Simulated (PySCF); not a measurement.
GaH₃O₂Se, SMILES [Ga]([SeH])([OH])[OH]. Atoms are numbered in the order given.

```xyz
7

Ga    -0.0040     0.7617     0.0000
O     -1.4362     1.8562     0.0000
H     -2.2826     1.3730     0.0000
O      1.6027     1.5684     0.0000
H      1.4937     2.5385     0.0000
Se    -0.0544    -1.5691     0.0000
H      1.4316    -1.5705     0.0000
```
Charge 0, spin multiplicity 1.

Geometry optimised at PBE-D3(BJ)/def2-SVP. The structure was generated by enumeration; whether it is a known compound was not checked. The values are those of a single conformer.

Method: ωB97X/def2-TZVP (PySCF).

Atomic charges (e):

| atom | Löwdin | meta-Löwdin | IAO |
|---|---|---|---|
| Ga1 | -0.11 | [?] | 0.95 |
| O2 | -0.22 | -0.72 | -0.76 |
| H3 | 0.18 | 0.34 | 0.36 |
| O4 | -0.22 | -0.72 | -0.76 |
| H5 | 0.18 | 0.34 | 0.36 |
| Se6 | 0.12 | [?] | -0.21 |
| H7 | 0.08 | [?] | 0.08 |

Task: Complete the blanks. (An estimate is asked for; the answer gives what the named calculation found.)

Result: 
- Ga1, meta-Löwdin: 0.87
- Se6, meta-Löwdin: -0.20
- H7, meta-Löwdin: 0.09
